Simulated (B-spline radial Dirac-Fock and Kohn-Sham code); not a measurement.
Form factor and incoherent scattering function of U¹⁰⁺

System: uranium as U¹⁰⁺ in the configuration [Xe] 4f14 5d10 6s2 6p2.

The computed values come from a radial B-spline solver: relativistic Hartree-Fock (Dirac-Fock) wave functions, averaged over the configuration. f₀ is the Fourier transform of the spherical electron density, S the Waller-Hartree incoherent function, and s = sin θ/λ.

```tsv
s (Å⁻¹)	f₀	S
0	82.000	0.000
0.07	81.034	0.937
0.08	80.745	1.210
0.1	80.064	1.840
0.12	79.255	2.564
0.14	78.329	3.362
0.17	76.753	4.653
0.2	74.993	6.005
0.24	72.446	7.821
0.29	69.085	10.025
0.34	65.684	12.115
0.41	61.075	14.868
0.49	56.217	17.845
0.59	50.850	21.397
0.71	45.371	25.426
0.85	40.080	29.770
1.02	34.874	34.433
1.22	29.910	38.934
1.47	24.870	43.415
1.76	20.382	47.795
2.11	16.756	52.423
2.53	14.202	57.206
3.03	12.189	61.728
```

f₀ starts at the number of electrons, 82, and has fallen to half at s ≈ 0.83 Å⁻¹. The sum of ⟨r²⟩ over the electrons is 27.21 bohr².
